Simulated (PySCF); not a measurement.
Choosing a molecule for a target property.

Each SMILES stands for a single optimised conformer of the isolated species, non-relativistic unless stated; the electronic structure was computed with PySCF and density fitting.

Dipoles, sizes and rotational constants follow the conformer. The torsions of the flexible species, by atom-mapped SMILES:
- `[CH:1]#[C:2][CH2:3][SiH2:4][OH:5]`: C2–C3–Si4–O5 -53°, H–O5–Si4–C3 45°
- `[CH3:1][C:2]#[C:3][SiH2:4][OH:5]`: H–O5–Si4–C3 55°
- `[O:1]=[C:2]=[C:3]([Cl:4])[SiH2:5][CH2:6][SiH3:7]`: C2–C3–Si5–C6 7°, C3–Si5–C6–Si7 71°
- `[CH2:1]=[CH:2][Si@@H:3]([Cl:4])[SiH2:5][CH:6]=[O:7]`: C1–C2–Si3–Cl4 -172°, C2–Si3–Si5–C6 68°, Si3–Si5–C6–O7 -6°

Question: Wanted: electronic spatial extent ⟨r²⟩ about the centre of nuclear charge below 560 bohr² (CAM-B3LYP/def2-SVPD) and smallest rotational constant above 2.8 GHz (GFN2-xTB), at GFN2-xTB geometries. Which candidate meets both?
A. `O=C=C(Cl)[SiH2]C[SiH3]`
B. `C1=CO[SiH2]C1`
C. `O=CC#CC#C[SiH2]F`
D. `C#CC[SiH2]O`
E. `CC#C[SiH2]O`
F. `O=C1C[SiH2]C1`

Answer: B. Computed values:
| species | electronic spatial extent ⟨r²⟩ about the centre of nuclear charge | smallest rotational constant |
| --- | --- | --- |
| C1=CO[SiH2]C1 | 450 bohr² | 3.027 GHz |
| O=C1C[SiH2]C1 | 516 bohr² | 2.507 GHz |
| C#CC[SiH2]O | 610 bohr² | 2.041 GHz |
| CC#C[SiH2]O | 823 bohr² | 1.434 GHz |
| O=C=C(Cl)[SiH2]C[SiH3] | 1676 bohr² | 0.672 GHz |
| O=CC#CC#C[SiH2]F | 2458 bohr² | 0.398 GHz |

Question: Wanted: dipole moment above 2.7 D (CAM-B3LYP/def2-SVPD) and HOMO–LUMO gap below 8.5 eV (CAM-B3LYP/def2-SVPD), at GFN2-xTB geometries. Which candidate meets both?
A. `CC#C[SiH2]O`
B. `C1=CO[SiH2]C1`
C. `C=C[Si@@H](Cl)[SiH2]C=O`
D. `[SiH2]1C(CC1)=O`
E. `C#CC[SiH2]O`
F. `O=C=C(Cl)[SiH2]C[SiH3]`

Answer: D. Computed values:
```csv
species,dipole moment,HOMO–LUMO gap
C#CC[SiH2]O,0.96 D,9.87 eV
C1=CO[SiH2]C1,1.30 D,8.97 eV
C=C[Si@@H](Cl)[SiH2]C=O,1.58 D,8.09 eV
O=C=C(Cl)[SiH2]C[SiH3],1.85 D,7.36 eV
CC#C[SiH2]O,2.41 D,9.71 eV
[SiH2]1C(CC1)=O,3.09 D,7.78 eV
```

Question: Wanted: static isotropic polarisability between 80 au and 102 au (CAM-B3LYP/def2-SVPD) and HOMO energy below -9.3 eV (CAM-B3LYP/def2-SVPD), at GFN2-xTB geometries. Which candidate meets both?
A. `[SiH2](O)C#CC`
B. `O=C=C(Cl)[SiH2]C[SiH3]`
C. `C#CC[SiH2]O`
D. `O=CC#CC#C[SiH2]F`
E. `C1=CO[SiH2]C1`

Answer: D. Computed values:
```csv
species,static isotropic polarisability,HOMO energy
C1=CO[SiH2]C1,59.6 au,-7.86 eV
C#CC[SiH2]O,63.1 au,-8.92 eV
[SiH2](O)C#CC,65.4 au,-9.07 eV
O=CC#CC#C[SiH2]F,100.4 au,-9.52 eV
O=C=C(Cl)[SiH2]C[SiH3],103.3 au,-8.36 eV
```

Question: Wanted: lowest triplet excitation (Tamm–Dancoff) between 3.4 eV and 4 eV (TDA CAM-B3LYP/def2-SVPD) and lowest singlet excitation below 6 eV (TDDFT CAM-B3LYP/def2-SVPD), at GFN2-xTB geometries. Which candidate meets both?
A. `O=CC#CC#C[SiH2]F`
B. `C1=CC[SiH2]O1`
C. `O=C1C[SiH2]C1`
D. `C#CC[SiH2]O`
E. `O=C=C(Cl)[SiH2]C[SiH3]`

Answer: C. Computed values:
```
               species  lowest triplet excitation (Tamm–Dancoff)  lowest singlet excitation
O=C=C(Cl)[SiH2]C[SiH3]                                   2.61 eV                    3.00 eV
      O=CC#CC#C[SiH2]F                                   3.10 eV                    3.67 eV
         O=C1C[SiH2]C1                                   3.79 eV                    4.29 eV
         C1=CC[SiH2]O1                                   4.22 eV                    5.85 eV
           C#CC[SiH2]O                                   5.48 eV                    6.51 eV
```

Timing: 8 timed runs behind this (TDDFT CAM-B3LYP/def2-SVPD; inputs of 11 to 14 atoms) took 19 to 88 s of wall time each (median 28 s), on one thread of Arm Neoverse N1 or Arm Neoverse V1. The hosts were shared with other jobs.
